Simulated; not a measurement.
The numbers below are computed, except where a source is named.
Dy3+, configuration [Xe] 4f9. Code: a radial shooting solver on a logarithmic mesh with Libxc functionals. Model: scalar-relativistic Kohn-Sham, r2SCAN, spin-unpolarised, spherical densities, finite nucleus; meta-GGA in the generalised Kohn-Sham scheme; Fermi nuclear charge, rms radius 5.2218 fm.

Unscreened Slater integrals over Kohn-Sham orbitals (hartree).

integral      value
F0(4f,4f)    1.1595
F2(4f,4f)   0.54517
F4(4f,4f)   0.34087
F6(4f,4f)   0.24490
F0(4f,5p)   0.73117
F2(4f,5p)   0.25167
G2(4f,5p)   0.13124
G4(4f,5p)   0.10123
F0(4f,5s)   0.81698
G3(4f,5s)   0.15252
F0(4f,4d)    1.2958
F2(4f,4d)   0.61769
F4(4f,4d)   0.39354
G1(4f,4d)   0.72486
G3(4f,4d)   0.45523
G5(4f,4d)   0.32189
F0(5p,5p)   0.61047
F2(5p,5p)   0.33054
F0(5p,5s)   0.65083
G1(5p,5s)   0.43723
F0(5p,4d)   0.76407
F2(5p,4d)   0.21122
G1(5p,4d)  0.057867
G3(5p,4d)  0.056460
F0(5s,5s)   0.70318
F0(5s,4d)   0.86266
G2(5s,4d)  0.088818
F0(4d,4d)    1.4815
F2(4d,4d)   0.75373
F4(4d,4d)   0.50449

Derived for the open shells (J is the average intra-shell exchange parameter used in DFT+U). 4f: F4/F2 = 0.625, F6/F2 = 0.449, J = (286 F2 + 195 F4 + 250 F6)/6435 = 0.04407 hartree.

The calculation behind this took 0.09 s on one thread (processor not recorded).
